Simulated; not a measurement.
Results of a calculation; reference values are marked as such.
P, 15 electrons, occupied as [Ne] 3s2 3p2 4p1 (not the ground configuration). Level of theory: scalar-relativistic Kohn-Sham, PBEsol, spin-polarised, spherical densities, point nucleus; open shells are filled with parallel spins first (a radial shooting solver on a logarithmic mesh with Libxc functionals).

Normalised radial functions P(r) = r R(r), r in bohr:

r,2p up,3s up,4p up
0.01195,0.0143,0.0958,0.0010
0.01594,0.0246,0.1197,0.0017
0.0211,0.0413,0.1456,0.0028
0.02814,0.0696,0.1726,0.0047
0.03723,0.1138,0.1951,0.0077
0.04965,0.1847,0.2073,0.0126
0.0657,0.2882,0.1988,0.0196
0.08693,0.4349,0.1587,0.0294
0.1159,0.6349,0.0744,0.0426
0.1534,0.8683,-0.0507,0.0575
0.2046,1.1163,-0.2057,0.0718
0.2707,1.3084,-0.3387,0.0795
0.3611,1.3811,-0.3897,0.0733
0.4777,1.2785,-0.2947,0.0467
0.6321,1.0131,-0.0410,-0.0019
0.8431,0.6527,0.3234,-0.0671
1.116,0.3350,0.6501,-0.1266
1.488,0.1241,0.8132,-0.1548
1.969,0.0320,0.7313,-0.1209
2.626,0.0047,0.4744,-0.0147
3.474,0.0004,0.2186,0.1309
4.597,0.0000,0.0670,0.2751
6.131,0.0000,0.0125,0.3876
8.112,0.0000,0.0013,0.3883
10.82,0.0000,0.0001,0.2520
14.32,0.0000,0.0000,0.1094
19.09,0.0000,0.0000,0.0289
25.26,0.0000,0.0000,0.0043

2p up: eigenvalue -130.96 eV, 0 radial nodes, <r> = 0.486 bohr, 90 % of the charge inside 0.812 bohr. 3s up: eigenvalue -20.178 eV, 2 radial nodes at r = 0.138, 0.655 bohr, <r> = 1.82 bohr, 90 % of the charge inside 2.74 bohr. 4p up: eigenvalue -1.371 eV, 2 radial nodes at r = 0.626, 2.71 bohr, <r> = 7.87 bohr, 90 % of the charge inside 11.4 bohr.

The run behind this took 0.15 s of wall time on one thread (processor not recorded).
